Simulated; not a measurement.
Charge is removed step by step from the 6p down level of Rf+, starting from [Hg] 5f14 6p(up 3, down 3) 6d1 7s2. Calculated with a radial shooting solver on a logarithmic mesh with Libxc functionals: scalar-relativistic Kohn-Sham, PBE, spin-polarised, spherical densities, finite nucleus; open shells are filled with parallel spins first (spin-orbit coupling, left out, can overturn this in heavy ions); Fermi nuclear charge, rms radius 5.95 fm (estimated from 0.836 A^(1/3) + 0.57 fm). At the starting occupation the eigenvalue is -41.512 eV. Estimate the energy to remove one whole electron from this level, the eigenvalue at the end, and how far E(n) bends from a straight line.

Answer. Delta-SCF 47.326 eV; final eigenvalue -53.479 eV; the deviation from the straight line is -1.496 eV at 0.5 electron removed, the largest on the grid computed. Slater's transition state (half an electron removed) gives 47.356 eV. Integrating minus the eigenvalue over the occupation (Janak's theorem) gives 47.402 eV. In this scalar-relativistic scheme the density is built from large components alone, so the theorem holds only approximately. The mean slope of the eigenvalue, de/dn, is 12.0 eV per electron.

Timing: 5 timed runs behind this took 0.39 to 0.41 s of wall time each (median 0.39 s), on one thread (processor not recorded).
